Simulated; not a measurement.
Fe+, configuration [Ar] 3d5 4s1 4f1 (not the ground configuration).

Method: Dirac Kohn-Sham, BP86, spin-unpolarised, spherical densities, point nucleus; open shells fill j = l - 1/2 first; computed with a radial shooting solver on a logarithmic mesh with Libxc functionals.

Energy parts (hartree):
part                       energy
total                 -1271.85552
kinetic                1289.63094
electron-nucleus      -3024.55692
Hartree                 518.41119
exchange-correlation    -55.34072

Orbitals (lengths in bohr, moments of r in powers of bohr; r(90%) holds 90 % of the orbital's charge):
\begin{tabular}{lrrr}
orbital & occ. & eigenvalue (hartree) & r(90%) \\ \hline
1s1/2 & 2 & -258.0677 & 0.104 \\
2s1/2 & 2 & -30.97328 & 0.414 \\
2p1/2 & 2 & -26.82067 & 0.383 \\
2p3/2 & 4 & -26.36189 & 0.387 \\
3s1/2 & 2 & -4.26540 & 1.20 \\
3p1/2 & 2 & -3.04884 & 1.29 \\
3p3/2 & 4 & -2.99079 & 1.31 \\
3d3/2 & 4 & -1.04849 & 1.71 \\
3d5/2 & 1 & -1.04209 & 1.72 \\
4s1/2 & 1 & -0.70072 & 3.53 \\
4f5/2 & 1 & -0.09393 & 12.3 \\
4f7/2 & 0 & -0.09393 & 12.3 \\
\end{tabular}

The highest occupied level is 4f5/2 at -2.556 eV. The density falls to 0.001 e/bohr^3 at r = 3.67 bohr. Summed over all electrons, <r^2> = 101.7 bohr^2, which gives a Langevin (diamagnetic) susceptibility term of -80.6 x 10^-6 cm^3/mol.

The run behind this needed 0.17 s (wall time) on one thread (processor not recorded).
